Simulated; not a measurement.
C4H9Cl2Ga⁻, that is GaCl2(tBu) with one electron more. Charge -1, multiplicity 2. Geometry PBE0-D4/def2-SVP, that of the neutral singlet; atoms count from 1.

```xyz
16

Ga    0.812   -0.780    1.532
Cl    0.027   -0.632    3.531
Cl    2.656   -1.882    1.384
C    -0.049    0.033   -0.056
C     0.892    1.120   -0.578
C    -1.396    0.628    0.345
C    -0.226   -1.062   -1.108
H     0.463    1.578   -1.489
H     1.040    1.932    0.153
H     1.882    0.720   -0.848
H    -1.294    1.403    1.121
H    -2.089   -0.135    0.731
H    -1.876    1.097   -0.533
H    -0.908   -1.859   -0.770
H     0.731   -1.531   -1.386
H    -0.662   -0.630   -2.028
```

The highest occupied level of the charge -1 doublet lies above zero (up to 2.26 eV). By energy differences it is unbound by 0.53 eV (vertical, against the charge 0 singlet, at PBE0-D4/def2-SVP) and held by the finite basis.

(1) Estimate the Mulliken populations from the PBE0/def2-SVP orbitals of the program.

(2) Where does the spin sit?

(3) And the Mayer bond orders between heavy atoms (over 0.3)?

Results:

(1) 
| atom | charge (e) | spin (α − β) |
| --- | --- | --- |
| Ga1 | 0.05 | 0.95 |
| Cl2 | -0.37 | 0.02 |
| Cl3 | -0.38 | 0.02 |
| C4 | -0.47 | -0.03 |
| C5 | 0.05 | -0.01 |
| C6 | 0.04 | 0.00 |
| C7 | 0.05 | -0.01 |
| H8 | -0.04 | 0.02 |
| H9 | 0.01 | 0.01 |
| H10 | 0.03 | 0.00 |
| H11 | 0.03 | 0.00 |
| H12 | 0.02 | 0.00 |
| H13 | -0.02 | 0.00 |
| H14 | 0.01 | 0.02 |
| H15 | 0.03 | 0.00 |
| H16 | -0.04 | 0.02 |
Mulliken values depend strongly on the basis.

(2) Summed by element: Ga 0.95, Cl 0.04, C -0.06, H 0.06, of 1 unpaired in all. Largest on single atoms: Ga1 0.95, C4 -0.03, H8 0.02.

(3) Ga1–Cl2 0.94 (2.15 Å); Ga1–Cl3 0.94 (2.15 Å); Ga1–C4 0.88 (1.98 Å); C4–C5 1.03 (1.53 Å); C4–C6 1.04 (1.53 Å); C4–C7 1.04 (1.53 Å).
